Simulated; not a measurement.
The numbers below are computed, except where a source is named.
Species: the berkelium ion Bk45+. Configuration: [Kr] 4d10 4f6 (the NIST ground configuration).

Code: a radial shooting solver on a logarithmic mesh with Libxc functionals. Model: Dirac Kohn-Sham, PBE, spin-unpolarised, spherical densities, finite nucleus; open shells fill j = l - 1/2 first; Fermi nuclear charge, rms radius 5.82 fm (estimated from 0.836 A^(1/3) + 0.57 fm).

Energy parts (eV):
total: -842129.13
kinetic: 1069707.52
electron-nucleus: -2102037.12
Hartree: 202415.86
exchange-correlation: -12215.40

Orbitals (lengths in bohr, moments of r in powers of bohr; r(90%) holds 90 % of the orbital's charge):
orbital,occ.,eigenvalue (eV),r(90%),<r^2>,small-component weight
1s1/2,2,-133638.1,0.0235,0.0002249,1.44e-01
2s1/2,2,-27031.20,0.0827,0.003280,3.44e-02
2p1/2,2,-26213.94,0.0712,0.002228,3.46e-02
2p3/2,4,-21215.13,0.0857,0.003385,2.86e-02
3s1/2,2,-8338.669,0.200,0.02109,1.20e-02
3p1/2,2,-7961.692,0.192,0.01880,1.20e-02
3p3/2,4,-6782.376,0.218,0.02469,1.02e-02
3d3/2,4,-6189.358,0.194,0.01837,1.01e-02
3d5/2,6,-5957.001,0.201,0.01991,9.66e-03
4s1/2,2,-3442.567,0.403,0.09039,4.83e-03
4p1/2,2,-3269.448,0.402,0.08851,4.74e-03
4p3/2,4,-2918.401,0.445,0.1095,4.13e-03
4d3/2,4,-2646.804,0.440,0.1036,3.94e-03
4d5/2,6,-2579.691,0.452,0.1094,3.80e-03
4f5/2,6,-2239.602,0.425,0.09140,3.49e-03
4f7/2,0,-2219.504,0.429,0.09374,3.43e-03

The highest occupied level is 4f5/2 at -2239.6 eV. For comparison, the ionisation energy in NIST's Atomic Spectra Database is 2240 eV (theoretical). In exact Kohn-Sham theory the highest level is minus the ionisation energy, but local and semilocal functionals leave it too shallow, through self-interaction and a potential that decays too fast; potentials with the right tail come closer. The density falls to 0.001 e/bohr^3 at r = 0.91 bohr. The electron density at the nucleus is 9.434e+06 e/bohr^3. Summed over all electrons, <r^2> = 2.811 bohr^2, which gives a Langevin (diamagnetic) susceptibility term of -2.23 x 10^-6 cm^3/mol.

Beside tabulated values, note that spin-unpolarised runs miss the spin-polarisation part of the exchange energy of open shells.

The run behind this took 0.12 s on one thread (processor not recorded).
